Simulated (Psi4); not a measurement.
Here is a job for Psi4.
```
memory 2 GB

molecule {
-1 1
  B     0.00000000    0.00000000    0.00000000
  H    -0.78935573   -0.82329958   -0.45703408
  H     0.16226976   -0.21027872    1.19968171
  H    -0.45033333    1.13195784   -0.16017538
  H     1.07741931   -0.09837954   -0.58247225
}

set basis def2-svp

energy('scf')
print_variables()
```

Problem. Give the number of basis functions at the level HF/def2-SVP (Psi4).

Solution. 34

Problem. Predict the total energy from HF/def2-SVP.

Solution. -26.953876 Ha

A gas-phase anion may not be bound at this level; its values then depend on the basis.
